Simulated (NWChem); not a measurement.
Molecule: AlH$_{4}$SCl; SMILES of its parts S.[AlH2][Cl]

```xyz
7

Al    -1.0656    -0.2790     0.0019
H     -1.7778    -0.0413     1.4124
H     -1.7824    -0.0434    -1.4066
Cl     0.5843    -1.6681     0.0002
S      0.3555     1.8771    -0.0021
H      1.2027     1.4467     0.9769
H      1.1991     1.4454    -0.9836
```
Atoms are numbered in this order, from 1.

All runs: NWChem. Pople sets run with spherical d functions. The geometry was optimised at PBE-D3(BJ)/def2-SVP. Core excitations by TDA in a window of 1s orbitals, non-relativistic and unshifted: absolute energies depend strongly on the exact-exchange share.

### Question
Order these by “dipole oscillator strength of that state”, lowest first: Al K edge, B3LYP/6-311G**; S K edge, BHandHLYP/6-311G**; S K edge, PBE0/6-311G**.

### Answer
Al K edge, B3LYP/6-311G** (0.0039), S K edge, PBE0/6-311G** (0.0046), S K edge, BHandHLYP/6-311G** (0.0065)
